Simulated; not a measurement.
All-electron atom: the terbium ion Tb3+ in [Xe] 4f7.5 6p0.5 (fractional occupations, a model configuration). All-electron calculation, scalar-relativistic Kohn-Sham, r2SCAN, spin-polarised, spherical densities, finite nucleus; open shells are filled with parallel spins first (spin-orbit coupling, left out, can overturn this in heavy ions); meta-GGA in the generalised Kohn-Sham scheme; Fermi nuclear charge, rms radius 5.06 fm. Program: a radial shooting solver on a logarithmic mesh with Libxc functionals.

Normalised radial functions P(r) = r R(r), r in bohr:

| r | 4f down | 6p up |
|---|---|---|
| 0.00192 | 0.0000 | 0.0013 |
| 0.002602 | 0.0000 | 0.0021 |
| 0.003526 | 0.0000 | 0.0036 |
| 0.004779 | 0.0000 | 0.0059 |
| 0.006477 | 0.0000 | 0.0098 |
| 0.008849 | 0.0000 | 0.0161 |
| 0.01199 | 0.0001 | 0.0255 |
| 0.01625 | 0.0002 | 0.0390 |
| 0.02203 | 0.0006 | 0.0565 |
| 0.02985 | 0.0018 | 0.0757 |
| 0.04046 | 0.0052 | 0.0897 |
| 0.05483 | 0.0141 | 0.0860 |
| 0.07431 | 0.0362 | 0.0498 |
| 0.1007 | 0.0858 | -0.0226 |
| 0.1365 | 0.1857 | -0.1034 |
| 0.185 | 0.3588 | -0.1274 |
| 0.2507 | 0.6054 | -0.0387 |
| 0.3398 | 0.8765 | 0.1209 |
| 0.4605 | 1.0719 | 0.1922 |
| 0.6241 | 1.0896 | 0.0521 |
| 0.8458 | 0.9267 | -0.2026 |
| 1.155 | 0.6662 | -0.3189 |
| 1.566 | 0.4135 | -0.1282 |
| 2.122 | 0.2092 | 0.2614 |
| 2.876 | 0.0802 | 0.5837 |
| 3.898 | 0.0214 | 0.5883 |
| 5.283 | 0.0033 | 0.3227 |
| 7.16 | 0.0002 | 0.0876 |
| 9.704 | 0.0000 | 0.0101 |

4f down: eigenvalue -35.215 eV, 0 radial nodes, <r> = 0.828 bohr, 90 % of the charge inside 1.42 bohr. 6p up: eigenvalue -18.860 eV, 4 radial nodes at r = 0.0927, 0.271, 0.666, 1.74 bohr, <r> = 3.62 bohr, 90 % of the charge inside 5.10 bohr.

Cost: the calculation behind this took 0.31 s (wall time) on one thread (processor not recorded).
